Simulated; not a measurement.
System: sum formula H4OBr (charge +1, singlet). It need not be the lowest isomer of its formula. 
Structure (B3LYP-D3(BJ)/def2-TZVP minimum search):
SMILES: Br.[OH3+]
```xyz
6

Br     0.4288     0.0921     0.5573
H     -0.3846     1.1198     1.1386
O     -1.3865    -0.3487    -1.8715
H     -1.8017    -1.2320    -1.9015
H     -0.9735    -0.1113    -2.7238
H     -0.7556    -0.2089    -1.0455
```
Charge +1, spin multiplicity 1.

Basis-set convergence of Hartree-Fock and CCSD correlation energies (hartree) with the program. Valence correlation only, unless marked. Spin-orbit coupling is left out. Frozen are the shells of the preceding noble gas and the d and f shells that filled before the atom's block. Non-relativistic.

| basis | functions | E(HF) | E(corr, CCSD) |
|---|---|---|---|
| def2-SVP | 66 | -2648.94689 | -0.36675 |
| def2-TZVPP | 135 | ? | ? |

**Question.** What belongs in the gaps?

**Answer.** 
- def2-TZVPP, E(HF): -2649.35977
- def2-TZVPP, E(corr, CCSD): -0.46498
